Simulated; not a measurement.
Si(NMeEt)Me3 (C6H17NSi) was relaxed with PBE-D4 (def2-SVP) in these states: charge +1 doublet, neutral singlet. The geometries follow in no particular order.

A:

| atom | x (Å) | y (Å) | z (Å) |
| --- | --- | --- | --- |
| Si1 | 0.0548 | 1.0582 | 0.2342 |
| N2 | 0.5313 | -0.7038 | -0.1936 |
| C3 | 1.3952 | -0.9668 | -1.3147 |
| C4 | 0.0066 | -1.8568 | 0.5113 |
| C5 | -1.3786 | -2.2702 | -0.0389 |
| H6 | 2.3626 | -1.3892 | -0.9504 |
| H7 | 0.9510 | -1.7447 | -1.9763 |
| H8 | 1.6040 | -0.0520 | -1.8981 |
| H9 | 0.7182 | -2.7023 | 0.4098 |
| H10 | -0.0906 | -1.5995 | 1.5858 |
| H11 | -1.7228 | -3.1576 | 0.5271 |
| H12 | -2.1271 | -1.4649 | 0.0879 |
| H13 | -1.3186 | -2.5404 | -1.1110 |
| C14 | -0.8900 | 0.9944 | 1.8429 |
| H15 | -1.1900 | 2.0312 | 2.1044 |
| H16 | -0.2718 | 0.6167 | 2.6824 |
| H17 | -1.8202 | 0.3956 | 1.7812 |
| C18 | -0.9789 | 1.6071 | -1.2392 |
| H19 | -1.2700 | 2.6647 | -1.0623 |
| H20 | -1.9054 | 1.0083 | -1.3387 |
| H21 | -0.4166 | 1.5675 | -2.1928 |
| C22 | 1.6941 | 1.9646 | 0.3590 |
| H23 | 2.2607 | 1.9739 | -0.5927 |
| H24 | 2.3353 | 1.5462 | 1.1601 |
| H25 | 1.4670 | 3.0198 | 0.6226 |

B:

```xyz
25

Si   -0.9011    0.4113   -0.0299
N     0.7447    0.0738   -0.5789
C     0.9496   -0.7543   -1.7524
C     1.8984    0.1666    0.3051
C     2.1682   -1.0723    1.1725
H     1.8316   -0.4036   -2.3394
H     1.1199   -1.8377   -1.5299
H     0.0710   -0.7006   -2.4274
H     2.8017    0.3795   -0.3161
H     1.7767    1.0514    0.9651
H     3.0907   -0.9453    1.7765
H     1.3273   -1.2599    1.8724
H     2.2983   -1.9846    0.5547
C    -0.8074    1.6360    1.4061
H    -1.8337    1.9259    1.7128
H    -0.2665    2.5610    1.1196
H    -0.3066    1.2034    2.2961
C    -1.8071   -1.1565    0.5420
H    -2.8589   -0.9412    0.8257
H    -1.3035   -1.6121    1.4195
H    -1.8284   -1.9194   -0.2641
C    -1.8809    1.1723   -1.4597
H    -2.0081    0.4668   -2.3065
H    -1.3782    2.0820   -1.8464
H    -2.8976    1.4575   -1.1175
```

Q: Judge from the bond lengths which geometry belongs to which state (an estimate).

A: A is the charge +1 doublet (Si1–N2 1.875 Å, Si1–C14 1.867 Å, Si1–C18 1.882 Å); B is the neutral singlet (Si1–N2 1.767 Å, Si1–C14 1.890 Å, Si1–C18 1.899 Å).

Of two timed runs behind this (PBE-D4/def2-SVP relaxation; inputs of 25 atoms), the shorter took 30 s of wall time and the longer 77 s, on 4 threads of Intel Xeon at 2.5 GHz. Launch command: `dft run in.yaml --threads 4 --pin off --events-out ev --progress --plain --max-ram 4787MiB`. The hosts were shared, and the program was a development build.
